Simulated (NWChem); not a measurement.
```json
[
 {"": "A", "SMILES": "F[SiH](Br)Br", "formula": "SiHBr2F", "geometry optimised at": "B3LYP/6-31G* (spherical d)"},
 {"": "B", "SMILES": "[NH]=[Cr](=[S])([SH])[Cl]", "formula": "CrNH2S2Cl", "geometry optimised at": "B3LYP/6-31G* (spherical d)"},
 {"": "C", "SMILES": "[SnH3][AsH2]", "formula": "SnAsH5", "geometry optimised at": "PBE0/def2-SVP"},
 {"": "D", "SMILES": "O[Si](I)(F)F", "formula": "SiHOIF2", "geometry optimised at": "PBE0/def2-SVP"}
]
```

**Question.** Rank by dipole moment, lowest first, as NWChem gives it at r2SCAN/def2-SVP; def2 core potentials past Kr. Flexible species stand in one conformer each, which need not be the lowest.

**Answer.** C (0.50 D), A (1.04 D), D (1.57 D), B (3.04 D)
